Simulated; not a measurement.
Reactions of `C=C=N[SiH2]Cl`.

Gas-phase electronic energies from the program, PBE0-D4/def2-TZVP geometries. CCSD(T)/CBS adds triple-zeta CCSD(T) − MP2 to the extrapolated MP2 energy (def2 sets, frozen cores). This one scheme is used for every species, atoms too. DFT in def2-TZVPP. Open shells (•) are unrestricted, without spin–orbit coupling. Spin–orbit coupling would lower the free atoms: a little for C, Cl, Si. Elements past krypton have def2 core potentials. For Ge, Sn outer-core shells are correlated without core-valence functions, so the limit isn't a true one: a few kJ/mol of doubt a bond, and 10 to 20 or more in all where bonds break to atoms. Scalar relativity is left out up to krypton. One conformer a species, not always the lowest.

```tsv
reaction	ωB97M-V (kJ/mol)	PBE0-D4 (kJ/mol)	ωB97X-V (kJ/mol)	MP2/CBS(def2) (kJ/mol)	CCSD(T)/CBS(def2) (kJ/mol)
`C=C=N[SiH2]Cl` + `[NH2][GeH3]` → `Cl[SiH2][NH][GeH3]` + `C=C=N`	-7	-5	-6	-3	-7
`C=C=N[SiH2]Cl` + `BC` → `BC[SiH2]N=C=C` + HCl	85	82	86	86	83
`C=C=N[SiH2]Cl` → 2 C• + Cl• + 4 H• + N• + Si•	3501	3503	3496	3555	3470
`C=C=N[SiH2]Cl` + `[OH][SnH3]` → `Cl[SiH2][O][SnH3]` + `C=C=N`	-61	-55	-61	-57	-62
`C=C=N[SiH2]Cl` + H–F → `F[SiH2]Cl` + `C=C=N`	-71	-63	-72	-59	-66
`C=C=N[SiH2]Cl` + `CO[SiH2]N` → `CO[SiH2]N[SiH2]Cl` + `C=C=N`	-3	-2	-3	2	-3
`C=C=N[SiH2]Cl` + `NC[SiH3]` → `[SiH3]CN[SiH2]Cl` + `C=C=N`	3	3	3	7	3
`C=C=N[SiH2]Cl` → `C=C=N` + `[SiH]Cl`	259	271	275	292	267
`C=C=N[SiH2]Cl` → `N=C1[SiH2]C1Cl`	309	294	303	313	305
`C=C=N[SiH2]Cl` + `NCF` → `FCN[SiH2]Cl` + `C=C=N`	16	19	17	22	17
```

Largest T1 diagnostic: 0.015, for `C=C=N`.

Wall-clock times of runs on species here (2 to 14 atoms): PBE0-D4/def2-TZVPP single point (19 runs), 0.15 to 5.5 s each on 2 to 4 threads, plus one NVIDIA H100 GPU for one of the runs; PBE0-D4/def2-TZVP vibrational analysis (12 runs), 1.2 s to 2.3 min each on 2 to 4 threads. They ran on various AMD EPYC, Arm Neoverse and Intel Xeon processors (where recorded). Some hosts and some GPUs were shared with other jobs. The program was a development build.
